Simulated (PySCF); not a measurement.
NMR data simulated for an unnamed compound:

¹H NMR (400 MHz, computed): δ 8.94 (m, 1H), 8.12 (m, 1H), 7.11 (m, 1H), 2.91 (m, 3H), 1.80 (m, 1H), 1.15 (m, 2H), 0.77 (m, 2H).

¹³C{¹H} NMR (computed): δ 180.3 (C), 165.1 (CH), 152.3 (C), 140.9 (CH), 128.5 (CH), 27.7 (CH3), 21.4 (CH), 15.3 (CH2).

Level of theory: GFN2-xTB structure, σ from GIAO-PBE0/pcSseg-1, in PySCF 2.14 (a single conformation, non-relativistic, gas phase, averaged over atoms made equivalent by symmetry, fast rotation or ring inversion).

References, each an isolated molecule treated in the same way: TMS for ¹H (31.72 ppm), ¹³C (186.93 ppm).

Problem. Which of these does the molecule contain: a methoxy group, a three-membered ring, an aldehyde, an ester?

Solution. 
- A methoxy group: no.
- A three-membered ring: yes.
- An aldehyde: no.
- An ester: no.

The data belong to `Cc1cc(C2CC2)ccp1`, C9H11P; they needn't prove each group on their own.

Carbon signals by region: 2 in the far downfield region (above 160 ppm), 3 in the sp2 and nitrile region (100–160 ppm), 3 below 50 ppm. Above 160 ppm: 180.3, substituted aromatic carbon, 165.1, aromatic CH.

Splittings by ³¹P in the carbon and heteronuclear signals aren't shown, as no couplings were computed. Shifts are as computed. Against solution values, carbons near 30 ppm lie about +3 ppm off and those near 130 ppm about +5 ppm. Of 1211 compounds with measured shifts, 218 miss one by over three times the rms of a fit or turn the order of signals round; such compounds aren't used in these exercises. No couplings were computed; multiplicities are counted from neighbouring protons, with m where these are inequivalent, close in shift, in a saturated or five-membered ring or joined by F or P, and br s for small geminal =CH2 splittings.

Cost: the PBE0/pcSseg-1 NMR shielding run behind this (21 atoms in its input) took 80 s of wall time on one thread of Arm Neoverse N1, with a peak memory of 1.1 GiB. The host was shared with other jobs, which can slow a run.
